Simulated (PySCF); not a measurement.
Task: Write a Z-matrix for `C=C[SiH](O)O` as optimised with PBE0-D3(BJ)/def2-SVP.

Result: 
Z-matrix in Å and degrees, rows numbered from 1:
```
C 
C   1  1.3381
Si  2  1.8539  1  120.97
O   3  1.6673  2  110.53  1    -0.43
O   3  1.6555  2  107.32  1   117.72
H   1  1.0959  2  121.05  3    -1.30
H   1  1.0958  2  122.44  3   179.51
H   2  1.0977  1  118.85  3  -179.32
H   3  1.4986  2  111.22  1  -120.91
H   4  0.9608  3  116.38  2   -91.90
H   5  0.9616  3  116.25  2  -177.51
```

Of the pairs four or more bonds apart, O4···H6 is among the closest relative to their van der Waals radii: 2.67 Å, 98 % of the sum of Bondi's values. Si3 (oxygen-bound silicon) is tetrahedral (angles from 107.3° to 111.2°).

Level of theory: PBE0-D3(BJ)/def2-SVP geometry optimisation, gas phase in PySCF.

Point group: C1 (no symmetry element, even within 0.4 Å). Not checked by PBE0-D3(BJ)/def2-SVP frequencies. One conformer, not necessarily the lowest (C1–C2–Si3–O4 0°, C2–Si3–O4–H -92°, C2–Si3–O5–H -178°).

The run took 56 s wall on one thread of an Arm Neoverse N1, shared host with 64 logical CPUs at a one-minute load of 61, and the process peaked at 0.43 GiB of memory. These figures are those of the optimisation.
